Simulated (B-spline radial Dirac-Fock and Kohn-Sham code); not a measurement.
Photoemission from Cm⁴⁺ at Cr Kα (5414.7 eV), detector at θ = 30°, φ = 0°

System: Cm⁴⁺ in the configuration [Rn] 5f6. These are calculated numbers from a radial finite-basis atomic code; the model is Dirac-Hartree-Slater photoionisation with a Latter tail; cross sections with all multipoles, angular parameters from the dipole term and its interference with E2. Thresholds are orbital energies of the model. For linearly polarised light dσ/dΩ = σ/(4π) [1 + β P₂(cos θ) + (δ + γ cos²θ) sin θ cos φ], with θ from the polarisation vector and φ the angle between the beam and the projection of the electron momentum on the plane normal to the polarisation. The dipole factor is 1 + βP₂ and the non-dipole term is the rest of the bracket. Open shells are filled statistically over j.

| subshell | threshold (eV) | σ (kb) | β | γ | δ | dipole factor | non-dipole term | dσ/dΩ (kb/sr) |
| --- | --- | --- | --- | --- | --- | --- | --- | --- |
| 3p3/2 | 4873.1 | 53.2 | 0.92 | 0.36 | 0.111 | 1.576 | +0.190 | 7.47 |
| 3d3/2 | 4281.3 | 82.2 | 0.85 | -0.34 | 0.006 | 1.533 | -0.127 | 9.20 |
| 3d5/2 | 4059.1 | 110 | 1.05 | -0.28 | 0.016 | 1.656 | -0.097 | 13.6 |
| 4s | 1708.7 | 4.83 | 1.72 | 0.55 | -0.005 | 2.073 | +0.203 | 0.875 |
| 4p1/2 | 1538.0 | 6.31 | 1.66 | 0.12 | -0.013 | 2.034 | +0.038 | 1.04 |
| 4p3/2 | 1238.4 | 14.8 | 1.64 | -0.05 | 0.005 | 2.026 | -0.015 | 2.36 |
| 4d3/2 | 963.7 | 15.0 | 1.39 | 0.19 | 0.059 | 1.869 | +0.100 | 2.34 |
| 4d5/2 | 909.0 | 19.9 | 1.36 | 0.29 | 0.052 | 1.852 | +0.136 | 3.16 |
| 4f5/2 | 545.9 | 6.28 | 1.03 | 0.91 | 0.202 | 1.645 | +0.443 | 1.04 |
| 4f7/2 | 531.0 | 7.67 | 1.00 | 0.94 | 0.205 | 1.623 | +0.456 | 1.27 |
| 5s | 428.2 | 1.44 | 1.74 | 0.34 | -0.006 | 2.088 | +0.126 | 0.253 |
| 5p1/2 | 358.7 | 1.72 | 1.72 | 0.03 | -0.014 | 2.073 | +0.005 | 0.285 |
| 5p3/2 | 283.1 | 3.76 | 1.70 | -0.05 | 0.007 | 2.064 | -0.017 | 0.613 |
| 5d3/2 | 179.6 | 3.05 | 1.45 | 0.28 | 0.057 | 1.903 | +0.133 | 0.494 |
| 5d5/2 | 168.1 | 4.02 | 1.39 | 0.38 | 0.051 | 1.867 | +0.168 | 0.651 |
| 5f5/2 | 55.01 | 0.327 | 1.03 | 0.94 | 0.194 | 1.646 | +0.449 | 0.0546 |
| 5f7/2 | 53.30 | 0.393 | 0.99 | 0.97 | 0.198 | 1.621 | +0.462 | 0.0652 |
| 6s | 101.4 | 0.319 | 1.75 | 0.30 | -0.006 | 2.092 | +0.110 | 0.0558 |
| 6p1/2 | 79.62 | 0.335 | 1.73 | 0.02 | -0.014 | 2.080 | +0.001 | 0.0554 |
| 6p3/2 | 65.59 | 0.678 | 1.71 | -0.05 | 0.007 | 2.071 | -0.016 | 0.111 |
